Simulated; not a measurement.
Program: an electronic-structure code.

input.yaml

```yaml
accuracy: low
crystal:
  lattice:
    - [5.784133, 0.0, 0.0]
    - [2.892067, 5.009207, 0.0]
    - [0.0, 0.0, 17.722725]
  atoms:
    - { symbol: Ag, position: [0.1666667, 0.1666667, 0.0564247] }
    - { symbol: Ag, position: [0.6666667, 0.1666667, 0.0564247] }
    - { symbol: Ag, position: [0.1666667, 0.6666667, 0.0564247] }
    - { symbol: Ag, position: [0.6666667, 0.6666667, 0.0564247] }
    - { symbol: Ag, position: [-0.19465923, 0.26712287, 0.20537825] }
    - { symbol: Ag, position: [0.32367041, 0.33101515, 0.1986677] }
    - { symbol: Ag, position: [-0.20729344, 0.83003073, 0.19052485] }
    - { symbol: Ag, position: [0.27486335, 0.80598906, 0.20327602] }
    - { symbol: Ag, position: [0.0207474, -0.01567102, 0.34745406] }
    - { symbol: Ag, position: [0.53435315, -0.00858999, 0.33163154] }
    - { symbol: Ag, position: [0.04395709, 0.49313628, 0.32101736] }
    - { symbol: Ag, position: [0.53895922, 0.47588884, 0.33371788] }
    - { symbol: Cl, position: [0.6579027, 0.13591481, 0.45513888] }
basis:
  ecutwfc: 420.0
kpoints:
  mp_grid: { grid: [3, 3, 1] }
hamiltonian:
  xc: pbe
  dispersion: d3bj
  pseudopotentials: { kind: paw, paw: { folder: soft_1 } }
scf:
  occupations: { method: fermi_dirac, width: 0.15 }
  lower_state_search: "off"
  max_iter: 60
md:
  timestep: -0.5
  n_steps: 25
  ensemble: nvt_nose_hoover
  temperature: 1350.0
  initial_velocities: maxwell_boltzmann
  seed: 924417
  nose_hoover: { tau: 100.0, chain_length: 5 }
  constraints: [{ sites: [0, 1, 2, 3] }]
```

Launched with:

```bash
$ dft run input.yaml --threads 4 --pin off --max-ram 10240MiB --backend cpu --events-out ev --progress --plain --runs-dir out
```

Problem. What does the program answer?

Solution. The program refused the input.

```
Error: invalid value for `md.timestep`: must be finite and > 0; got -0.5 fs
```

Run time: the PBE-D3(BJ) dynamics run behind this (13 atoms in its input) lasted 0.02 s of wall time on 4 threads of Arm Neoverse V2. The host was shared with other jobs. The program was a development build.
